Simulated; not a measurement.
All-electron atom: Pm3+ in [Xe] 4f4. All-electron calculation, scalar-relativistic Kohn-Sham, PBE, spin-polarised, spherical densities, finite nucleus; open shells are filled with parallel spins first (spin-orbit coupling, left out, can overturn this in heavy ions); Fermi nuclear charge, rms radius 4.962 fm. Program: a radial shooting solver on a logarithmic mesh with Libxc functionals.

Normalised radial functions P(r) = r R(r), r in bohr:

r,4d up,5s up
0.001689,0.0000,0.0604
0.002253,0.0001,0.0752
0.003005,0.0001,0.0924
0.00404,0.0003,0.1119
0.005388,0.0007,0.1313
0.007187,0.0016,0.1481
0.009585,0.0034,0.1578
0.01278,0.0074,0.1534
0.01705,0.0158,0.1261
0.02274,0.0328,0.0677
0.03033,0.0660,-0.0241
0.04046,0.1267,-0.1363
0.05396,0.2292,-0.2307
0.07197,0.3822,-0.2453
0.09676,0.5766,-0.1180
0.1291,0.7353,0.1276
0.1721,0.7370,0.3438
0.2296,0.4430,0.3056
0.3062,-0.1681,-0.0622
0.4084,-0.8797,-0.4765
0.5447,-1.3136,-0.4664
0.7265,-1.2403,0.0933
0.969,-0.8112,0.7593
1.292,-0.3682,1.0070
1.738,-0.1060,0.7510
2.318,-0.0187,0.3491
3.091,-0.0017,0.0976
4.123,-0.0001,0.0146
5.499,0.0000,0.0010
7.334,0.0000,0.0000

4d up: eigenvalue -154.88 eV, 1 radial node at r = 0.286 bohr, <r> = 0.685 bohr, 90 % of the charge inside 1.03 bohr. 5s up: eigenvalue -70.041 eV, 4 radial nodes at r = 0.0284, 0.112, 0.295, 0.699 bohr, <r> = 1.40 bohr, 90 % of the charge inside 2.00 bohr.

Run time: the run behind this took 0.19 s of wall time on one thread (processor not recorded).
